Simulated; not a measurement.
All-electron atom: Fm IV in [Rn] 5f10 6f1 (not the ground configuration). Method: scalar-relativistic Kohn-Sham, LDA (Slater exchange, Perdew-Wang correlation), spin-polarised, spherical densities, finite nucleus; open shells are filled with parallel spins first (spin-orbit coupling, left out, can overturn this in heavy ions); Fermi nuclear charge, rms radius 5.89 fm (estimated from 0.836 A^(1/3) + 0.57 fm); computed with a radial shooting solver on a logarithmic mesh with Libxc functionals.

Local quantities along the radius. ELF = 1/(1 + alpha^2) is the electron localisation function; alpha = (tau - tau_W)/tau_unif compares the Pauli kinetic energy density with that of the uniform gas (summed over spins). tau is taken from the large components.

r (bohr),ELF,alpha
0.0005876,1.000,0.01520
0.0008157,1.000,0.01768
0.001132,1.000,0.02135
0.001559,0.999,0.02686
0.002165,0.999,0.03617
0.003005,0.997,0.05285
0.004171,0.993,0.08590
0.005745,0.976,0.1568
0.007975,0.899,0.3345
0.01107,0.631,0.7647
0.01524,0.356,1.344
0.02116,0.419,1.177
0.02938,0.687,0.6753
0.04046,0.726,0.6142
0.05616,0.438,1.133
0.07796,0.425,1.162
0.1082,0.697,0.6591
0.149,0.463,1.076
0.2069,0.431,1.150
0.2872,0.712,0.6357
0.3955,0.383,1.269
0.5491,0.501,0.9986
0.7622,0.589,0.8346
1.05,0.446,1.115
1.457,0.550,0.9049
2.023,0.353,1.355
2.808,0.018,7.459
3.867,0.020,6.957
5.368,0.018,7.419
7.452,0.003,18.85
10.26,0.000,136.0

On this mesh the ELF has minima near r = 0.018, 0.066, 0.18, 0.47, 1.0 bohr, which separate the shells, and maxima near 0.034 (0.75), 0.11 (0.70), 0.29 (0.71), 0.64 (0.64), 1.5 (0.55).

Self-consistent cycle (total energy in hartree, residual of the potential): 1: -34644.71324, 3e+01; 2: -34670.53220, 1e+01; 3: -34674.10212, 2e+00; 4: -34673.25671, 9e-01; 5: -34673.39142, 2e-01; 6: -34673.40469, 6e-02; 7: -34673.40612, 5e-03; 8: -34673.40614, 4e-03; 9: -34673.40619, 5e-04; 10: -34673.40619, 2e-04; 11: -34673.40619, 7e-06; 12: -34673.40619, 8e-07; 13: -34673.40619, 4e-07; 14: -34673.40619, 1e-08.

Time and hardware: the run behind this took 0.33 s of wall time on one thread of Arm Neoverse V2. The host was shared with other jobs.
